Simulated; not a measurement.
Reactions of `CN([SiH2]Cl)[SiH](O)F`.

Computed with an electronic-structure code on PBE0-D4/def2-TZVP structures; ΔE is electronic, products minus reactants. CCSD(T)/CBS is the MP2 limit (def2-TZVPP, def2-QZVPP) plus CCSD(T) − MP2 in def2-TZVPP, frozen cores. This one scheme is used for every species. No spin–orbit coupling; open shells (•) take unrestricted orbitals. Each species was taken in one conformer, which may not be the lowest.

**Question.** Order these by ΔE at CCSD(T)/CBS, lowest first. (An estimate is asked.)
A. `CN([SiH2]Cl)[SiH](O)F` + `C[SiH](N)O` → `C[Si@H](O)N[Si@@H](O)F` + `CN[SiH2]Cl`
B. `CN([SiH2]Cl)[SiH](O)F` + H₂ → `CN([SiH2]O)[SiH2]Cl` + H–F
C. `CN([SiH2]Cl)[SiH](O)F` + H₂O → `CN([SiH2]O)[SiH](O)F` + HCl
D. `CN([SiH2]Cl)[SiH](O)F` + `C[SiH](O)O` → `C[Si@H](O)O[Si@@H](O)F` + `CN[SiH2]Cl`
E. `CN([SiH2]Cl)[SiH](O)F` → `C[N][SiH2]Cl`• + `O[SiH]F`•
F. `CN([SiH2]Cl)[SiH](O)F` + H₂ → `CN([SiH2]F)[SiH2]Cl` + H₂O
G. `CN([SiH2]Cl)[SiH](O)F` + H–F → `O[SiH](F)F` + `CN[SiH2]Cl`
H. `CN([SiH2]Cl)[SiH](O)F` + `BO` → `OB[SiH](O)F` + `CN[SiH2]Cl`

**Answer.** G (-20.4 kcal/mol), D (-16.8 kcal/mol), A (-4.1 kcal/mol), C (+0.9 kcal/mol), F (+22.0 kcal/mol), H (+25.5 kcal/mol), B (+34.1 kcal/mol), E (+121.2 kcal/mol).

Largest T1 diagnostic: 0.014, for `O[SiH]F`•.

Wall times of runs on species here (2 to 11 atoms): CCSD(T)/def2-QZVPP single point (5 runs), 0.15 to 37 s each; PBE0-D4/def2-TZVP vibrational analysis (12 runs), 0.15 s to 2.8 min each. They ran on 2 threads of AMD EPYC 7R13 or Arm Neoverse V1 (where recorded). Some hosts were shared with other jobs. The program was a development build.
